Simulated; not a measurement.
Reactions of `N#CCF`.

Isolated molecules relaxed with PBE0-D4/def2-TZVP; ΔE leaves out vibrations. CCSD(T)/CBS adds triple-zeta CCSD(T) − MP2 to the extrapolated MP2 energy (def2 sets, frozen cores). This one scheme is used for every species. Functionals use def2-TZVPP. Each species was taken in one conformer, which may not be the lowest.

```json
{"reaction": "`N#CCF` + HCl → `N#CCCl` + H–F", "CCSD(T)/CBS(def2) (kJ/mol)": "-28"}
{"reaction": "`N#CCF` + `N[SiH3]` → `FCN[SiH3]` + `C#N`", "CCSD(T)/CBS(def2) (kJ/mol)": "2"}
{"reaction": "`N#CCF` + `C=C1CCC1` → `C=C1CC(C#N)C1` + `CF`", "CCSD(T)/CBS(def2) (kJ/mol)": "?"}
{"reaction": "`N#CCF` + `OCF` → `N#CCOCF` + H–F", "CCSD(T)/CBS(def2) (kJ/mol)": "-17"}
{"reaction": "`N#CCF` + H₂O → `N#CO` + `CF`", "CCSD(T)/CBS(def2) (kJ/mol)": "66"}
```

Fill in the missing values. (An estimate is asked.)

Computed: `N#CCF` + `C=C1CCC1` → `C=C1CC(C#N)C1` + `CF`: -30.5 kJ/mol.

Largest T1 diagnostic: 0.014, for `N#CO`.

Wall times of runs on species here: PBE0-D4/def2-TZVP vibrational analysis (13 runs), 0.8 s to 2.5 min each. They ran on 2 to 4 threads of various AMD EPYC, Arm Neoverse and Intel Xeon processors (where recorded), plus one NVIDIA H100 GPU for one of the runs. Some shared hosts and GPUs; development build.
